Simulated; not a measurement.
Family: paddlewheels M2(formate)4. Isolated molecules, 0 K electronic values unless said otherwise. Each species was relaxed from one start; no search for lower structures was made at this level. Multiplicities of some members were assumed. In the def2 sets, heavy atoms carry core potentials.

Level of theory: PBE0-D3(BJ)/def2-TZVP // r2SCAN-D4/def2-SVP run with an electronic-structure code.

| species | HOMO (eV) | LUMO (eV) |
|---|---|---|
| WW, multiplicity 1 | -4.93 | -0.88 |
| RhRh, multiplicity 1 (Rh2(HCO2)4) | -6.80 | -3.30 |
| CuCu, multiplicity 3 (Cu2(HCO2)4) | – | – |
| ZnZn, multiplicity 1 (Zn2(HCO2)4) | ? | -0.31 |

Fill in the missing entries.


- ZnZn, multiplicity 1 (Zn2(HCO2)4), HOMO (eV): -8.28
